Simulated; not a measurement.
Results at the PBE0-D4/def2-TZVP geometry: size of the dipole moment (B3LYP/def2-TZVPP) 3.69 D; HOMO–LUMO gap (B3LYP/def2-TZVPP) 6.73 eV; HOMO energy (ωB97M-V/def2-TZVPP) -10.76 eV.

Question: Which molecule gave them?
A. `FC1(F)CC=N1`
B. `[BH2][Al]([CH3])[CH2]C`
C. `N=C1[C@@H](F)[C@@H]1F`
D. `NC=C=C(F)F`

Answer: A. The others give `NC=C=C(F)F`: 3.87, 6.29, -8.92; `[BH2][Al]([CH3])[CH2]C`: 0.53, 4.41, -9.01; `N=C1[C@@H](F)[C@@H]1F`: 1.40, 5.53, -10.08.

B3LYP here is the variant with VWN-RPA as its local correlation; programs differ in this.

Wall times of runs on species here: PBE0-D4/def2-TZVP relaxation (4 runs), 27 to 60 s each. They ran on 4 threads of various Arm Neoverse processors. Shared hosts; development build.
